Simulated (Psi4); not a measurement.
Psi4 was given this input:
```
memory 2 GB

molecule {
0 2
  C     1.47636091    0.46690084    0.43656209
  O     0.67912262    0.16234169   -0.62321348
  C    -0.43280872   -0.65426045   -0.34422677
  C    -1.53589260    0.10514891    0.39027090
  H     2.33584498    1.04898782    0.16980171
  H     1.50487155   -0.20483374    1.27848841
  H    -0.12026787   -1.52387992    0.25181567
  H    -0.79348822   -1.00042701   -1.31669844
  H    -1.86163835    0.95462183   -0.20442846
  H    -1.16166216    0.47186307    1.34336563
  H    -2.38259847   -0.55180144    0.56772592
}

set basis def2-tzvpp
set reference uks

energy('cam-b3lyp')
print_variables()
```

### Question
Estimate the nuclear repulsion energy that CAM-B3LYP/def2-TZVPP run with Psi4 1.11 returns for this input.

### Answer
127.7114 Eh

### Question
What is the computed dipole moment (CAM-B3LYP/def2-TZVPP)?

### Answer
1.35 D

### Question
Give the number of basis functions at the level CAM-B3LYP/def2-TZVPP.

### Answer
222

### Question
Estimate the <S^2> that CAM-B3LYP/def2-TZVPP returns for this input.

### Answer
0.754

### Question
What total energy does CAM-B3LYP/def2-TZVPP give?

### Answer
-193.665308 Ha

These values belong to the state on which the SCF converged, which isn't shown to be the lowest.
